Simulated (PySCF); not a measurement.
Spectrum to structure. Theory: TDDFT B3LYP/def2-SVPD, vertical, gas phase, core orbitals frozen in the response in PySCF 2.14.0, density-fitted response routines. Geometries: PBE0-D3(BJ)/def2-SVP, one conformer each.

```tsv
state	λ (nm)	f
S1	299.6	0.038
S2	254.5	0.218
S3	238.6	0.0000
S4	231.8	0.0001
S5	203.2	0.129
S6	198.4	0.0001
```

Question: Which structure fits?
A. `CC(C)[C@H](C)C#C`
B. `C1C[C@H]2CC[C@@H]1C2`
C. `Bc1ccccc1C`
D. `C1CCC2(C1)CC2`

Answer: C. Its S1, at 4.14 eV, is the lowest among the candidates; the nearest of the others has S1 at 6.49 eV. S1 is HOMO→LUMO (93%). Löwdin shares by element: HOMO carbon 70% or more (atoms not listed hold the other 30%); LUMO carbon 35% or more, boron 33% (atoms not listed hold the other 32%). At the same level the other candidates give, for their lowest levels:
- `C1CCC2(C1)CC2`: 178 nm (f 0.021); 168 nm (f 0.012); 167 nm (f 0.000); 163 nm (f 0.000); 163 nm (f 0.002); T1 6.89 eV; HOMO -7.28, LUMO 0.55 eV
- `C1C[C@H]2CC[C@@H]1C2`: 167 nm (f 0.000); 158 nm (f 0.003); 152 nm (f 0.000); 149 nm (f 0.034); 149 nm (f 0.000); T1 7.30 eV; HOMO -7.94, LUMO 0.39 eV
- `C#C[C@@H](C)C(C)C`: 191 nm (f 0.001); 187 nm (f 0.005); 186 nm (f 0.005); 175 nm (f 0.030); 173 nm (f 0.022); HOMO -7.39, LUMO 0.31 eV
Triplets come from the Tamm–Dancoff approximation.

Time and hardware: 4 timed runs behind this (TDDFT B3LYP/def2-SVPD; inputs of 17 to 19 atoms) needed 50 s to 3.2 min of wall time each, on one thread (processor not recorded).
